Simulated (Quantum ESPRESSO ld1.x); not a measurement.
Fr III, configuration [Hg] 6p5. Method: non-relativistic Kohn-Sham, LDA (Slater exchange, VWN5 correlation), spin-unpolarised, spherical densities, point nucleus; relativity is left out, which matters for an element this heavy; computed with ld1.x of Quantum ESPRESSO 7.5.

Radial electron density D(r) = 4 pi r^2 rho(r):

```
   r/bohr * D(r) (the largest magnitude, 159, reaches the edge; | marks zero)
 0.002435 |       *
 0.002857 |         *
 0.003353 |            *
 0.003935 |               *
 0.004617 |                   *
 0.005419 |                       *
 0.006359 |                           *
 0.007403 |                              *
 0.008687 |                                  *
  0.01019 |                                    *
  0.01196 |                                      *
  0.01404 |                                      *
  0.01648 |                                     *
  0.01933 |                                   *
  0.02269 |                                   *
  0.02662 |                                    *
  0.03124 |                                        *
  0.03667 |                                             *
  0.04303 |                                                   *
  0.05049 |                                                      *
  0.05925 |                                                      *
  0.06954 |                                                  *
   0.0816 |                                              *
  0.09576 |                                              *
   0.1124 |                                                 *
   0.1319 |                                                    *
   0.1548 |                                                  *
   0.1816 |                                          *
   0.2131 |                                  *
   0.2501 |                                *
   0.2935 |                                   *
   0.3444 |                                     *
   0.4042 |                               *
   0.4743 |                     *
   0.5566 |              *
   0.6532 |          *
   0.7665 |          *
   0.8995 |         *
    1.056 |      *
    1.229 |    *
    1.442 |  *
    1.692 | *
    1.986 | *
    2.331 |*
    2.735 |*
    3.209 *
    3.766 *
     4.42 *
    5.187 *
    6.087 *
    7.143 *
```

D(r) has 4 maxima, at r = 0.0131, 0.0534, 0.135, 0.331 bohr, and minima at 0.0223, 0.0898, 0.240 bohr, inside which lie 1.92, 11.43, 30.72 electrons.

Time and hardware: the calculation behind this needed 1.3 s (wall time) on one thread (processor not recorded).
